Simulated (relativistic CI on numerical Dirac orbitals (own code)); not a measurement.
Mc LI: q coefficients and field-shift factors

These numbers are calculated, not measured: Dirac-Coulomb-Breit CI, KLI orbitals optimised for each configuration, derivatives by finite differences, unscaled Slater integrals, QED left out (own radial code, finite nucleus).

Configurations in the expansion (outside the closed core [Kr] 4d10 4f14): 5s2.5p3, 5s2.5p2.5d, 5s.5p4, 5s2.5p.5d2, 5p5, 5s2.5p2.5f, 5s.5p3.5d, 5s2.5p.5f2. Levels of other configurations are missing.

With x = (α/α₀)² − 1 an excitation energy changes as ω = ω₀ + qx; K = 2q/ω₀ is the relative enhancement. Terms are leading LS components, so labels can repeat. The field-shift factor is F = δν/δ⟨r²⟩ for the transition from the lowest level.

Lowest level 5s2.5p3 2P°_3/2.

```
             Level  ω₀ (cm⁻¹)   q (cm⁻¹)  F (GHz/fm²)
 5s2.5p2.5d 2D_3/2    1464198      94850          449
 5s2.5p2.5d 2D_5/2    1946047     538100          599
   5s2.5p3 4S°_3/2    2555842  4.794e+06       -11900
   5s2.5p3 2D°_5/2    2592376  4.773e+06       -11900
   5s2.5p3 2P°_1/2    2646909  4.783e+06       -11900
     5s.5p4 4P_5/2    3549820  4.977e+06       -46700
     5s.5p4 2S_1/2    3672067  4.968e+06       -46000
     5s.5p4 2P_3/2    3680700  4.935e+06       -44900
5s2.5p2.5f 2F°_5/2    3707974     554100          796
5s2.5p2.5f 2F°_7/2    3848183     656600          947
 5s2.5p2.5d 4F_5/2    4017136  4.888e+06       -11500
 5s2.5p2.5d 4D_1/2    4023269  4.897e+06       -11500
 5s2.5p2.5d 4F_3/2    4024567  4.895e+06       -11800
```

At this charge energies of transitions that change n are usually good to better than 1 %, and those within a shell (Δn = 0) to a few per cent.

Q: Which transition from the lowest level has the largest |K|?

A: 5s2.5p3 4S°_3/2 at 2555842 cm⁻¹, K = 3.75.
